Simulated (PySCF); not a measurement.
Members of one family of related compounds. Computed, not measured: TDDFT wB97X-D/def2-SVPD, vertical, gas phase, core orbitals frozen in the response (PySCF). Geometries: PBE0-D3(BJ)/def2-SVP; one conformer of each isolated species. Triplets are in the Tamm–Dancoff approximation. 'Strongest' means the level of largest summed f among the lowest 10 singlets; it needn't be the same kind of state in each.

Problem. Rank by computed lowest singlet excitation energy, highest first.
A. `CO[SiH](OC)C(F)(F)F`
B. `CO[SiH](OC)C1CCC1`
C. `B[SiH](OC)OC`
D. `C=N[SiH](OC)OC`
E. `CO[SiH](OC)c1ccco1`
F. `CO[SiH](C=O)OC`
G. `C/N=C/[SiH](OC)OC`
H. `C(N[SiH](OC)OC)=O`

Solution. A (7.90 eV), B (7.34 eV), E (5.91 eV), H (5.61 eV), G (4.36 eV), D (4.17 eV), C (3.95 eV), F (3.16 eV).

| SMILES | S1 (eV) | f (strongest) | first f ≥ 0.01 (nm) | strongest (eV) | gap (eV) | S1 mainly |
| --- | --- | --- | --- | --- | --- | --- |
| CO[SiH](OC)C(F)(F)F | 7.90 | 0.06 | 157 | 8.93 | 12.42 | H→L (66%) |
| CO[SiH](OC)C1CCC1 | 7.34 | 0.08 | 160 | 8.47 | 11.54 | H→L (60%) |
| CO[SiH](OC)c1ccco1 | 5.91 | 0.32 | 210 | 5.91 | 10.00 | H→L (96%) |
| CO[SiH](NC=O)OC | 5.61 | 0.13 | 172 | 7.21 | 11.58 | H→L (83%) |
| C/N=C/[SiH](OC)OC | 4.36 | 0.13 | 177 | 7.01 | 9.86 | H→L (93%) |
| C=N[SiH](OC)OC | 4.17 | 0.13 | 162 | 7.67 | 10.03 | H→L (97%) |
| B[SiH](OC)OC | 3.95 | 0.07 | 199 | 8.29 | 8.97 | H→L (87%) |
| CO[SiH](C=O)OC | 3.16 | 0.12 | 186 | 7.99 | 9.07 | H→L (94%) |

H and L stand for HOMO and LUMO.

Mean S1 by what the SMILES shows (count): single bonds only 6.40 eV (3); a double or triple bond but no aromatic ring 4.33 eV (4).

- `CO[SiH](OC)C(F)(F)F`: Löwdin shares by element: HOMO oxygen 42%, silicon 12%, carbon 8% or more (atoms not listed hold the other 37%); LUMO silicon 27%, carbon 24% or more, oxygen 9% or more (atoms not listed hold the other 40%).
- `CO[SiH](OC)C1CCC1`: Löwdin shares by element: HOMO carbon 20% or more, oxygen 20% or more, silicon 15%, hydrogen 8% or more (atoms not listed hold the other 38%); LUMO carbon 21% or more, silicon 15%, oxygen 8% or more, hydrogen 8% or more (atoms not listed hold the other 48%).
- `CO[SiH](OC)c1ccco1`: Löwdin shares by element: HOMO carbon 82% or more (atoms not listed hold the other 18%); LUMO carbon 50% or more, oxygen 15% or more (atoms not listed hold the other 35%).
- `CO[SiH](NC=O)OC`: S1 has the pattern of n→π* at C=O.
- `C/N=C/[SiH](OC)OC`: Löwdin shares by element: HOMO nitrogen 43%, carbon 24% or more, oxygen 8% or more (atoms not listed hold the other 25%); LUMO nitrogen 33%, carbon 33% or more, silicon 12%, hydrogen 6% or more (atoms not listed hold the other 16%).
- `C=N[SiH](OC)OC`: Löwdin shares by element: HOMO nitrogen 56%, carbon 17% or more, silicon 7%, hydrogen 7% or more; LUMO carbon 42% or more, nitrogen 33%, silicon 6%, hydrogen 6% or more.
- `B[SiH](OC)OC`: Löwdin shares by element: HOMO oxygen 28% or more, boron 18%, silicon 17%, hydrogen 11% or more (atoms not listed hold the other 25%); LUMO boron 55%, silicon 19%, hydrogen 19% or more.
- `CO[SiH](C=O)OC`: Löwdin shares by element: HOMO oxygen 45% or more, carbon 21% or more, silicon 10%, hydrogen 9% or more (atoms not listed hold the other 15%); LUMO carbon 41% or more, oxygen 33% or more, silicon 12%, hydrogen 6% or more.


Cost: 8 timed runs behind this (TDDFT wB97X-D/def2-SVPD; inputs of 15 to 23 atoms) took 96 s to 13 min of wall time each (median 5.3 min), on one thread of various Arm Neoverse processors. The hosts were shared, so the times are rough.
